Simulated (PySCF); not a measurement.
Cards and structures have been mixed up. Pair them.

Structures:
1. `C(=O)(C)CCF`
2. `S=C=Nc1ccccc1`
3. `C[C@@]1(Br)C[C@H]2C[C@H]21`
4. `CCC[C@](C)(OC)C(N)=O`

Card P (geometry PBE0-D3(BJ)/def2-SVP):
- Rotational constants A, B, C: 1.571, 0.978, 0.865 GHz
- Static isotropic polarisability (B3LYP/def2-SVPD): 102.0 au
- Dipole moment (B3LYP/def2-SVPD): 2.99 D
- HOMO energy (B3LYP/def2-SVPD): -6.79 eV
- Vertical ionisation energy (ΔSCF B3LYP/def2-SVPD): 8.87 eV

Card Q (geometry PBE0-D3(BJ)/def2-SVP):
- Rotational constants A, B, C: 3.628, 1.204, 1.093 GHz
- Static isotropic polarisability (B3LYP/def2-SVPD): 89.1 au
- Point group: C1
- Dipole moment (B3LYP/def2-SVPD): 2.25 D
- Lowest singlet excitation (TDDFT B3LYP/def2-SVPD): 5.70 eV (218 nm, f = 0.001)
- HOMO energy (B3LYP/def2-SVPD): -7.35 eV
- Strongest line among the 6 lowest singlet transitions (TDDFT B3LYP/def2-SVPD): S5 at 7.04 eV (176 nm, f = 0.109)

Card R (geometry GFN2-xTB):
- Rotational constants A, B, C: 5.597, 2.493, 2.074 GHz
- Static isotropic polarisability (PBE0/def2-SVPD): 52.7 au
- Lowest singlet excitation (TDDFT PBE0/def2-SVPD): 4.43 eV (280 nm, f = 0.000)
- HOMO energy (PBE0/def2-SVPD): -7.42 eV
- 13C chemical shifts (computed TMS as zero) by class (GIAO PBE0/pcSseg-1): 213.4 (1 C), 87.2 (1 C), 48.6 (1 C), 36.1 (1 C) ppm
- Point group: C1

Card S (geometry GFN2-xTB):
- Rotational constants A, B, C: 5.487, 0.627, 0.563 GHz
- Static isotropic polarisability (wB97X-D/def2-SVPD): 119.1 au
- Point group: Cs
- Lowest triplet excitation (Tamm–Dancoff) (TDA wB97X-D/def2-SVPD): 3.57 eV
- Dipole moment (wB97X-D/def2-SVPD): 2.81 D

Each SMILES stands for a single optimised conformer of the isolated species, non-relativistic unless stated; the electronic structure was computed with PySCF and density fitting. NMR classes are plain means over equivalent atoms (diastereotopic ones count apart unless rotation or inversion swaps them), as if these changed places fast.

Question: Which card belongs to which structure?

Answer: P = 4, Q = 3, R = 1, S = 2. What ties each card to its structure:
- 1 (card R), C4H7FO, monoisotopic mass 90.0 u, 6 heavy atoms: 4 C in 4 classes; the least shielded carbon (213.4 ppm) is a ketone carbonyl carbon; an asymmetric top with C = 2.074 GHz, the highest such constant on the cards; polarisability 52.7 au for 48 electrons.
- 2 (card S), C7H5NS, monoisotopic mass 135.0 u, 9 heavy atoms: point group Cs; an asymmetric top with C = 0.563 GHz, the lowest such constant on the cards; polarisability 119.1 au for 70 electrons; dipole 2.81 D.
- 3 (card Q), C6H9Br, monoisotopic mass 160.0 u, 7 heavy atoms: an asymmetric top with C = 1.093 GHz; polarisability 89.1 au for 80 electrons; dipole 2.25 D.
- 4 (card P), C7H15NO2, monoisotopic mass 145.1 u, 10 heavy atoms: an asymmetric top with C = 0.865 GHz; polarisability 102.0 au for 80 electrons; dipole 2.99 D.

Wall times: PBE0/pcSseg-1 NMR shielding (13 atoms), 15 s; TDDFT PBE0/def2-SVPD (13 atoms), 22 s; TDDFT wB97X-D/def2-SVPD (14 atoms), 49 s; PBE0-D3(BJ)/def2-SVP geometry optimisation (2 runs, 16 to 25 atoms), 93 s to 1.7 min each; TDDFT B3LYP/def2-SVPD (2 runs, 16 to 25 atoms), 62 s to 5.3 min each. They ran on one thread of Arm Neoverse V2 (where recorded). The times give a sense of scale, and aren't a controlled comparison. Some hosts were shared, so the times are rough.
